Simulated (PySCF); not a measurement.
# Mayer bond orders and bond lengths

C6H4ClNO2.
SMILES with atom numbers: `[O:1]=[N+:2]([O-:3])[c:4]1[cH:5][cH:6][c:7]([Cl:8])[cH:9][cH:10]1` (hydrogens: H11 on C5; H12 on C6; H13 on C9; H14 on C10)

Cartesian coordinates in Å at the GFN2-xTB level; atoms count from 1:
```
atom  x, y, z in Å
O1    -2.9313    0.9718    0.3086
N2    -2.3482   -0.0682    0.0912
O3    -2.8857   -1.1406   -0.0808
C4    -0.9079   -0.0263    0.0332
C5    -0.2511    1.1837    0.2279
C6     1.1269    1.2239    0.1735
C7     1.8359    0.0533   -0.0745
Cl8    3.5523    0.1035   -0.1424
C9     1.1786   -1.1572   -0.2676
C10   -0.1995   -1.1968   -0.2145
H11   -0.8304    2.0741    0.4195
H12    1.6541    2.1526    0.3217
H13    1.7455   -2.0546   -0.4566
H14   -0.7397   -2.1197   -0.3612
```

Bond orders from the PBE0/pcSseg-1 density (PySCF). Geometry: GFN2-xTB; no solvent, vibrations or thermal averaging.

**Question.** Where do the orders between heavy atoms depart from those drawn in the SMILES?

**Answer.** The largest departure is 0.580, at N2–O3 (drawn single, 1.580), counting aromatic bonds as 1.5. Drawn single, order above 1.12: N2–O3 (1.580) and C7–Cl8 (1.124). Drawn single, order below 0.88: N2–C4 (0.779). Drawn double or triple, more than 0.30 short of the drawn order: O1–N2 (1.580). The bonds drawn aromatic range from 1.34 to 1.44. The SMILES, with its formal charges, is one Lewis structure only.

**Question.** Set the Mayer orders of the bonds between heavy atoms beside their lengths.

**Answer.** 
| bond | drawn as | length (Å) | Mayer order |
| --- | --- | --- | --- |
| O1–N2 | double | 1.212 | 1.580 |
| N2–O3 | single | 1.212 | 1.580 |
| N2–C4 | single | 1.442 | 0.779 |
| C4–C5 | aromatic | 1.390 | 1.389 |
| C5–C6 | aromatic | 1.380 | 1.440 |
| C6–C7 | aromatic | 1.391 | 1.337 |
| C7–Cl8 | single | 1.718 | 1.124 |
| C7–C9 | aromatic | 1.391 | 1.337 |
| C9–C10 | aromatic | 1.380 | 1.440 |
| C10–C4 | aromatic | 1.390 | 1.389 |

By pair of heavy elements: N–O: all 2 within 0.02 of one another (1.580 to 1.580). C–C: lowest C6–C7 and C7–C9 (1.337, 1.391 Å), highest C5–C6 and C9–C10 (1.440, 1.380 Å). Bonds named together lie within 0.004.

**Question.** And the bonds to hydrogen?

**Answer.** C–H: 0.93 to 0.96 (4 bonds).

**Question.** Sum the orders of all bonds at each heavy atom with more than one neighbour and set the sums beside the valence in the SMILES.

**Answer.** N2 3.939 (drawn 4), C4 3.557 (drawn 4), C5 3.762 (drawn 4), C6 3.734 (drawn 4), C7 3.798 (drawn 4), C9 3.734 (drawn 4), C10 3.762 (drawn 4). Orders between atoms that aren't bonded are not in these sums.

Mayer orders depend on the basis set.

Timing: the PBE0/pcSseg-1 NMR shielding run behind this (14 atoms in its input) took 52 s on one thread of Intel Xeon Platinum 8375C, with a peak memory of 0.84 GiB. The host was shared with other jobs.
